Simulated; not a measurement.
```yaml
crystal:
  periodic: [false, false, false]
  atoms:
    - {symbol: C, position_ang: [-1.287790, -0.766496, 0.486842]}
    - {symbol: C, position_ang: [0.083030, -0.084869, 0.512336]}
    - {symbol: Ga, position_ang: [1.627193, -1.266511, 0.201234]}
    - {symbol: Sn, position_ang: [0.100268, 1.589892, -0.823107]}
    - {symbol: F, position_ang: [-1.581551, 2.466773, -0.441398]}
    - {symbol: H, position_ang: [-1.472287, -1.264742, -0.468748]}
    - {symbol: H, position_ang: [-2.105834, -0.059410, 0.648259]}
    - {symbol: H, position_ang: [-1.361833, -1.535217, 1.261501]}
    - {symbol: H, position_ang: [0.264673, 0.406536, 1.477525]}
    - {symbol: H, position_ang: [1.387622, -2.755597, -0.235801]}
    - {symbol: H, position_ang: [3.081378, -0.690590, 0.363877]}
    - {symbol: H, position_ang: [-0.021206, 1.187154, -2.479866]}
    - {symbol: H, position_ang: [1.286356, 2.773077, -0.502635]}
basis:
  gaussian: {orbitals: def2-TZVPP, fitting: {mean_field: cc-pVTZ-jkfit}, point_charges: [{charge: -1.00, position_ang: [6.720, -0.009, -0.392]}]}
magnetization: {spin_polarized: true, initial_magnetization: 2}
hamiltonian: {xc: {name: B97}}
output: {forces: true}
```

```sh
$ dft run in.yaml --threads 4 --pin off --events-out ev --progress --plain --max-ram 10444MiB
```

How does the program answer? (An estimate is asked.)

The program gave: The input was rejected before any iteration.
```
Functional definition: B97
Error: <dir> the basis set cc-pVTZ-JKFIT has no functions for Sn
```
